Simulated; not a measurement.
Reaction (redistribution): `[CH3][Al]([OH])[Br]` + `BC(C)C` → `C[CH](C)[Al]([CH3])[Br]` + `BO`

Computed with an electronic-structure code on PBE0-D4/def2-TZVP structures; ΔE is electronic, products minus reactants. CCSD(T)/CBS is the MP2 limit (def2-TZVPP, def2-QZVPP) plus CCSD(T) − MP2 in def2-TZVPP, frozen cores. This one scheme is used for every species. Functionals use def2-TZVPP. HSE06 is defined as in plane-wave codes. For Br outer-core shells are correlated without core-valence functions, which leaves a few kJ/mol of doubt a bond. Scalar relativity is left out up to krypton. Each species was taken in one conformer, which may not be the lowest.

```
        level  ΔE (eV)
   r2SCANh-D4     0.15
     HSE06-D4     0.07
       r2SCAN     0.16
CCSD/def2-SVP    -0.04
```

**Question.** What does CCSD(T)/CBS give? (An estimate is asked.)

**Answer.** The calculation gave: +0.13 eV. The listed levels differ from it by 0.02, -0.06, 0.03, -0.17 eV.

Largest T1 diagnostic among the species: 0.014.

The D4 term adds −0.05 eV with B3LYP and −0.04 eV with PBE0; it sums over pairs of atoms, weighted by their polarisabilities, and B3LYP, whose exchange is more repulsive, gets the larger term. Leaving LDA and LC-ωPBE aside and taking each functional with its dispersion term where it has one, the values, not all of them listed here, spread over 0.13 eV, from PBE-D4 to B97M-V.

B3LYP here is the variant with VWN-RPA as its local correlation; programs differ in this.

CCSD(T)/CBS has its own doubt, a few kJ/mol and more with outer-core shells, so smaller differences from it don't rank the levels.

Wall-clock times of runs on species here (5 to 16 atoms): PBE-D4/def2-TZVPP single point (4 runs), 0.75 to 5.5 s each on 2 to 4 threads, plus one NVIDIA H100 GPU for one of the runs; PBE0-D4/def2-TZVP vibrational analysis (4 runs), 13 s to 5.3 min each on 2 to 4 threads, plus one NVIDIA H100 GPU for one of the runs. The processor was Arm Neoverse V2 (where recorded). Some hosts and some GPUs were shared, so the times are rough. The program was a development build.
